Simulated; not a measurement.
Reactions of C₅H₈O₂, SMILES `CC1CCC(=O)O1`.

Gas-phase electronic energies from the program, PBE0-D4/def2-TZVP geometries. CCSD(T)/CBS adds triple-zeta CCSD(T) − MP2 to the extrapolated MP2 energy (def2 sets, frozen cores). Each species was taken in one conformer, which may not be the lowest.

```
                                                           reaction  MP2/CBS(def2) (kJ/mol)
        `CC1CCC(=O)O1` + `N[SiH](N)O` → `CN[SiH](N)O` + `O=C1CCCO1`                      63
`CC1CCC(=O)O1` + `O[SiH2][SiH2]O` → `CO[SiH2][SiH2]O` + `O=C1CCCO1`                      81
                                     `CC1CCC(=O)O1` → `C=CC(=O)OCC`                      86
                                   `CC1CCC(=O)O1` → `CC(=O)CC(C)=O`                      57
```

Problem. Give the CCSD(T)/CBS values in the same order. (Estimate.)

Solution. The calculation gave: 60, 75, 77, 52 kJ/mol.

Largest T1 diagnostic: 0.015, for `CC(=O)CC(C)=O`.

Wall times of runs on species here: PBE0-D4/def2-TZVP vibrational analysis (5 runs), 2.7 to 5.1 min each. They ran on 2 to 8 threads of Arm Neoverse N1 or Arm Neoverse V1 (where recorded). Some shared hosts; development build.
